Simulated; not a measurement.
Reactions of CH$_{5}$AlO$_{2}$S (`C[O][Al]([OH])[SH]`).

Isolated molecules relaxed with PBE0-D4/def2-TZVP; ΔE leaves out vibrations. CBS: MP2 limit from def2 TZ/QZ plus the TZ coupled-cluster correction, frozen cores. This one scheme is used for every species. def2 core potentials past Kr. For Br, In, Sn outer-core shells are correlated without core-valence functions, which leaves a few kJ/mol of doubt a bond. Scalar relativity is left out up to krypton. One conformer a species, not always the lowest.

Problem. Order these by ΔE at CCSD(T)/CBS, lowest first. (Best estimate.)
A. `C[O][Al]([OH])[SH]` + `F[CH2][SnH3]` → `[OH][Al]([SH])[CH2]F` + `C[O][SnH3]`
B. `C[O][Al]([OH])[SH]` + HCl → `[OH][Al]([SH])[Cl]` + CH₃OH
C. `C[O][Al]([OH])[SH]` + `[SH][Al]([Cl])[Br]` → `C[O][Al]([OH])[Br]` + `[SH][Al]([SH])[Cl]`
D. `C[O][Al]([OH])[SH]` + H–F → `C[O][Al]([OH])[F]` + H₂S
E. `C[O][Al]([OH])[SH]` + `O[SiH3]` → `C[O][Al]([OH])[O][SiH3]` + H₂S
F. `C[O][Al]([OH])[SH]` + `C[CH2][In]([NH2])[Cl]` → `C[O][Al]([OH])[Cl]` + `C[CH2][In]([NH2])[SH]`

Solution. D (-17.0 kcal/mol), E (-12.0 kcal/mol), B (-8.6 kcal/mol), F (-3.9 kcal/mol), C (-1.7 kcal/mol), A (+24.4 kcal/mol).

Largest T1 diagnostic: 0.013, for `C[O][SnH3]`.

Wall-clock times of runs on species here: PBE0-D4/def2-TZVP vibrational analysis (16 runs), 1.2 s to 4 min each. They ran on 2 to 4 threads of various AMD EPYC, Arm Neoverse and Intel Xeon processors (where recorded), plus one NVIDIA H100 GPU for one of the runs. Some shared hosts and GPUs; development build.
